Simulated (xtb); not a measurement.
xtb input:

```bash
xtb mol.xyz --gfn 2 --sp --chrg -1 --uhf 1
```
mol.xyz:
```
3

Hf     0.12228311    -0.00523979    -0.02792606
F     -0.69893607     1.39751621    -1.06527194
F     -0.27932883    -1.35559791     1.28868040
```

Predict the final energy.

-11.20607 Eh (GFN2-xTB).
